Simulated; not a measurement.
Program: an electronic-structure code.

input.yaml

```yaml
crystal:
  periodic: [false, false, false]
  atoms:
    - { symbol: "N", position_ang: [-0.233572, -2.115903, -1.947367] }
    - { symbol: B, position_ang: [-0.646719, -0.920464, -1.367414] }
    - { symbol: F, position_ang: [-1.642629, -0.193969, -1.996815] }
    - { symbol: Si, position_ang: [0.163093, -0.174908, 0.333641] }
    - { symbol: S, position_ang: [-1.387606, -0.392959, 1.959208] }
    - { symbol: C, position_ang: [0.638166, 1.672638, 0.157735] }
    - { symbol: S, position_ang: [1.124668, 2.503962, 1.775195] }
    - { symbol: H, position_ang: [-0.65019, -2.472934, -2.796916] }
    - { symbol: H, position_ang: [0.479383, -2.70274, -1.544548] }
    - { symbol: H, position_ang: [1.372818, -0.947524, 0.791252] }
    - { symbol: H, position_ang: [-0.52835, -0.524355, 3.024861] }
    - { symbol: H, position_ang: [1.525241, 1.754585, -0.478393] }
    - { symbol: H, position_ang: [-0.167971, 2.240545, -0.313782] }
    - { symbol: H, position_ang: [-0.059233, 2.244725, 2.432144] }
basis:
  gaussian: { orbitals: "6-31G" }
hamiltonian:
  xc: pbe0
neb:
  order_check: false
  images: 9
  f_tol: 0.05
  max_iterations: 8
  initial_path: idpp
  final_atoms:
    - { symbol: "N", position_ang: [-0.233572, -2.115903, -1.947367] }
    - { symbol: B, position_ang: [-0.646719, -0.920464, -1.367414] }
    - { symbol: F, position_ang: [-1.642629, -0.193969, -1.996815] }
    - { symbol: Si, position_ang: [0.163093, -0.174908, 0.333641] }
    - { symbol: S, position_ang: [-1.387606, -0.392959, 1.959208] }
    - { symbol: C, position_ang: [0.638166, 1.672638, 0.157735] }
    - { symbol: S, position_ang: [1.124668, 2.503962, 1.775195] }
    - { symbol: H, position_ang: [-0.65019, -2.472934, -2.796916] }
    - { symbol: H, position_ang: [0.479383, -2.70274, -1.544548] }
    - { symbol: H, position_ang: [1.372818, -0.947524, 0.791252] }
    - { symbol: H, position_ang: [-0.52835, -0.524355, 3.024861] }
    - { symbol: H, position_ang: [1.525241, 1.754585, -0.478393] }
    - { symbol: H, position_ang: [-0.167971, 2.240545, -0.313782] }
    - { symbol: H, position_ang: [-0.059233, 2.244725, 2.432144] }
```

Launched with:

```bash
$ dft run input.yaml --threads 1 --pin off --max-ram 2048MiB --backend cpu --events-out ev --progress --plain --runs-dir out
```

Problem. Does this input run?

Solution. The program refused the input.

```
Error: invalid value for `neb.final_atoms`: is identical to crystal.atoms — the two endpoints must differ for a path to exist
```

The PBE0/6-31G path search behind this (14 atoms in its input) lasted 0.03 s of wall time on one thread of Intel Xeon Platinum 8488C (Sapphire Rapids). The host was shared, so the time is rough. The program was a development build.
